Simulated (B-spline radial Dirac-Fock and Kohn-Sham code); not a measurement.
## Run log: Md⁶⁺

ΔSCF core binding energies without Breit or QED terms, calculated with an atomic code on a B-spline grid. Keys: rel is the Hamiltonian (dirac, or spin-free x2c and nr, where L3 and M5 stand for the whole 2p and 3d shells), method is hf or an exchange,correlation pair (spin-unpolarised, also for the hole states), nuc the nuclear model, radius_factor scales its radius, rmax is the box in bohr, h the logarithmic mesh step, order the B-spline order, points the quadrature points per cell, c_factor scales the speed of light, and damp, ndamp, maxit and tol steer the iteration. The run stops when the commutator error falls below 10·tol·max(1, Z/10), or the numerical noise floor, and the energy has settled to about 1e-8 Ha; the virial ratio is −V/T.

Input (task.json):

```json
{"items": [{"Z": 101, "q": 6, "cfg": [[1, 0, 2], [2, 0, 2], [2, 1, 6], [3, 0, 2], [3, 1, 6], [3, 2, 10], [4, 0, 2], [4, 1, 6], [4, 2, 10], [4, 3, 14], [5, 0, 2], [5, 1, 6], [5, 2, 10], [5, 3, 9], [6, 0, 2], [6, 1, 6]], "A": 258, "rrms": 5.8921, "do": "settings", "holes": ["K", "L3", "M5"],
  "settings": [{"rel": "dirac", "method": "hf", "nuc": "fermi", "radius_factor": 1.0, "rmax": 45.0, "h": 0.3, "order": 6, "points": 10, "c_factor": 1.0, "maxit": 60, "damp": 0.5, "ndamp": 3, "tol": 1e-08}]}]}
```

Command: `python xray2_run.py task.json out`

Ground-state iterations:

```
iter   energy (Ha)        error
   1   -35752.55195915  5.51e+00
   2   -35775.95265335  8.60e-01
   3   -35784.27260413  2.42e-01
   4   -35784.88494944  9.19e-02
   5   -35784.94742999  2.91e-02
   6   -35784.95498087  8.80e-03
   7   -35784.95598093  9.25e-04
   8   -35784.95599234  2.88e-04
   9   -35784.95599317  8.58e-06
  10   -35784.95599317  1.22e-06
  11   -35784.95599317  2.15e-08
```

The ground state converged in 11 iterations, with total energy -35784.95599 Ha, virial ratio 1.77192 and highest orbital energy -98.92 eV. ΔSCF binding energies: K (1s) 146649.7 eV, L3 (2p3/2) 21537.2 eV, M5 (3d5/2) 4730.2 eV.
